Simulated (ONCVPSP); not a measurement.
# U: one change to an ONCV potential, before and after

U (Z = 92), optimised norm-conserving Vanderbilt (ONCV), made with ONCVPSP 4.0.1 (LDA (Perdew-Wang 92), scalar-relativistic). Core [Xe] 4f14 5d10, reference 5f3 6s2 6p6 6d1.5 7s1.5. Waves: 6s+7s: rc 2.75 bohr, ncon 4, nbas 7, qcut 4.4 1/bohr, 3 projectors, debl 3.5 Ha; 6p: rc 2.70 bohr, ncon 4, nbas 8, qcut 4.5 1/bohr, 1 projector; 6d: rc 4.00 bohr, ncon 4, nbas 9, qcut 4.6 1/bohr, 2 projectors, debl 3.3 Ha; 5f: rc 1.55 bohr, ncon 4, nbas 8, qcut 10.4 1/bohr, local. Local part: the f channel. Core correction: Teter function, fcfact 1.75, rcfact 1.3.

Change: f: qcut 15.4.

Cutoffs: the cutoffs (Ha) at which the residual kinetic energy of the hardest occupied pseudo-wave falls to 1 and 0.1 mHa per electron; they do not see the model core or the augmentation charge, which bear on the density cutoff. Errors are all-electron minus pseudo energies relative to the spin-unpolarised reference configuration.

Problem. Predict the effect on cutoff, ghosts and configuration errors.

Solution. The potential gets harder (43 Ha and 48 Ha → 70 Ha and 84 Ha); both files keep a bound ghost (p, s); the lowest positive-energy flag moves from d at 89.5 eV to d at 36.1 eV; of the 4 tests that both files solve, the error grows in 0 and shrinks in 2 by more than 15 % and 0.3 meV (median size 4.9 → 4.1 meV); the range in which the f phases agree widens (upper end 2.7 → 4.0). The waves are optimised to have the least kinetic energy above qcut, so the cutoff follows it (qcut²/2 in Ha).

```tsv
quantity	base	changed
cutoff, loose	43 Ha	70 Ha
cutoff, tight	48 Ha	84 Ha
loose cutoff by channel	s 6.3 Ha, p 4.6 Ha, d 4.8 Ha, f 43 Ha	s 6.3 Ha, p 4.6 Ha, d 4.8 Ha, f 70 Ha
bound ghosts	s, p	s, p
GHOST(+) flags under 300 eV	d at 89.5 eV	d at 36.1 eV, s at 190.1 eV
error for 5f3 6s2 6p6 6d1 7s2, meV [ΔE -0.98 eV]	-1.2	-0.8
error for 5f3 6s2 6p6 6d1 7s1, meV [ΔE 5.94 eV]	-2.5	-2.4
error for 5f3 6s2 6p6 6d1 7s0, meV [ΔE 18.28 eV]	-7.3	-5.7
error for 5f3 6s2 6p5 6d1 7s2, meV [ΔE 26.78 eV]	-54	-48
s: phases at 2.79 bohr within 0.05 rad from the reference energy up to (Ha; the scan ends near 5)	to the end of the scan	to the end of the scan
p: phases at 2.74 bohr within 0.05 rad from the reference energy up to (Ha; the scan ends near 5)	0.3	0.1
d: phases at 4.07 bohr within 0.05 rad from the reference energy up to (Ha; the scan ends near 5)	0.4	0.4
f: phases at 1.57 bohr within 0.05 rad from the reference energy up to (Ha; the scan ends near 5)	2.7	4.0
rms error of d²Exc/dni dnj with the model core, mHa	3.75	3.77
```

 A true bound ghost makes a file unfit for plane-wave use even where its test errors are small: the radial tests pick states by their node count and pass the ghost by.

The phases are scanned on a grid, which can step over a narrow ghost, so a range of agreement may be shorter than given.

Of two timed runs behind this, the shorter took 7.9 s of wall time and the longer 8 s, on one thread (processor not recorded).
